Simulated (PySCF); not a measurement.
An unknown is described by computed data only.

Elements present: C, H, N, O and Si. Monoisotopic mass: 137.0148 u.

| Property | Result |
| --- | --- |
| Valence photoelectron | vertical ionisation energy: 9.05 eV [ΔSCF CAM-B3LYP/def2-SVPD] |
| NMR, other nuclei | isotropic shieldings of nuclei other than C and H, by class: 207 (1 N), 263 (1 O), 377 (1 Si), 400 (1 Si), 481 (1 Si) ppm [GIAO KT2/pcSseg-1] |
| Rotational structure | rotational constants A, B, C: 2.150, 1.143, 0.863 GHz [PBE0-D3(BJ)/def2-SVP] |
| XPS | Si2p3/2 106.3, Si2p3/2 106.9, Si2p3/2 107.3, C1s 291.7, N1s 404.5, O1s 537.4, Si1s 1846.0, Si1s 1846.9, Si1s 1847.2 eV [ΔSCF SCAN, pcX-2 on the ionised atom, pcseg-1 elsewhere, spin-free X2C, 2p3/2 from a spin–orbit splitting computed afterwards within the 2p shell] |
| Polarisability | 106.6 au [CAM-B3LYP/def2-SVPD] |
| Triplet | lowest triplet excitation (Tamm–Dancoff): 5.65 eV [TDA CAM-B3LYP/def2-SVPD] |
| 13C NMR | chemical shifts (computed TMS as zero) by class: 33.7 (1 C) ppm [GIAO KT2/pcSseg-1] |

Electronic properties: PySCF, gas phase, density fitting. Levels stand in brackets. Isolated species at its PBE0-D3(BJ)/def2-SVP geometry (one conformer only). NMR classes are plain means over equivalent atoms (diastereotopic ones count apart unless rotation or inversion swaps them), as if these changed places fast.

Question: Which formula fits the mass and the elements?

Answer: CH11NOSi3 (calculated 137.0148). No other formula that holds each of these elements comes within 0.0003 u with a fitting electron parity and a possible valence count.

Question: What is the compound? Reason from the data.

Answer: Numbering: `[CH3:1][NH:2][Si@H:3]([SiH3:4])[O:5][SiH3:6]`. Its formula, CH11NOSi3, gives 0 degrees of unsaturation, so no ring and no π bond. The one carbon: N-methyl carbon [C1] (33.7 ppm). The other shieldings belong to: 207 ppm, silicon-bound nitrogen [N2]; 263 ppm, siloxane oxygen [O5]; 377 ppm, oxygen-bound silicon [Si3]; 400 ppm, oxygen-bound silicon [Si6]; 481 ppm, SiH3 silicon [Si4]. The core levels belong to: Si2p3/2 106.3 eV, SiH3 silicon [Si4]; Si2p3/2 106.9 eV, oxygen-bound silicon [Si3]; Si2p3/2 107.3 eV, oxygen-bound silicon [Si6]; C1s 291.7 eV, N-methyl carbon [C1]; N1s 404.5 eV, silicon-bound nitrogen [N2]; O1s 537.4 eV, siloxane oxygen [O5]; Si1s 1846.0 eV, SiH3 silicon [Si4]; Si1s 1846.9 eV, oxygen-bound silicon [Si3]; Si1s 1847.2 eV, oxygen-bound silicon [Si6]. The first electron is taken from the HOMO, whose largest Löwdin shares are 0.51 on the silicon-bound nitrogen, 0.11 on the N-methyl carbon, 0.09 on an oxygen-bound silicon and 0.07 on the SiH3 silicon. The optimised geometry has point group C1 and is an asymmetric top. Structure: `CN[Si@H]([SiH3])O[SiH3]`. Computed isomers that give other values at the same levels: `C[SiH2][Si@@H](N)O[SiH3]` (core binding energies: Si2p3/2 106.1, Si2p3/2 106.9, Si2p3/2 107.4, C1s 290.3, N1s 404.6, O1s 537.4, Si1s 1845.8, Si1s 1846.9, Si1s 1847.3 eV); `C[Si@](N)([SiH3])O[SiH3]` (vertical ionisation energy: 9.49 eV); `CN[SiH2][SiH2]O[SiH3]` (core binding energies: Si2p3/2 106.5, Si2p3/2 107.0, Si2p3/2 107.2, C1s 291.6, N1s 404.5, O1s 537.5, Si1s 1846.3, Si1s 1846.8, Si1s 1847.2 eV). The assignments are read from this structure; whether some other isomer fits the data as well wasn't checked. The mirror image fits equally.

Conformer computed: `[CH3:1][NH:2][Si@H:3]([SiH3:4])[O:5][SiH3:6]`: C1–N2–Si3–Si4 45°, N2–Si3–O5–Si6 -31°.

Cost: 7 timed runs behind this (inputs of 17 atoms) took 27 s to 3.2 min of wall time each (median 2.1 min), on one thread (processor not recorded). For example: KT2/pcSseg-1 NMR shielding, 27 s; PBE0-D3(BJ)/def2-SVP geometry optimisation, 2.4 min; TDDFT CAM-B3LYP/def2-SVPD (2 runs), 2.1 to 3.2 min each. The times give a sense of scale, and aren't a controlled comparison.
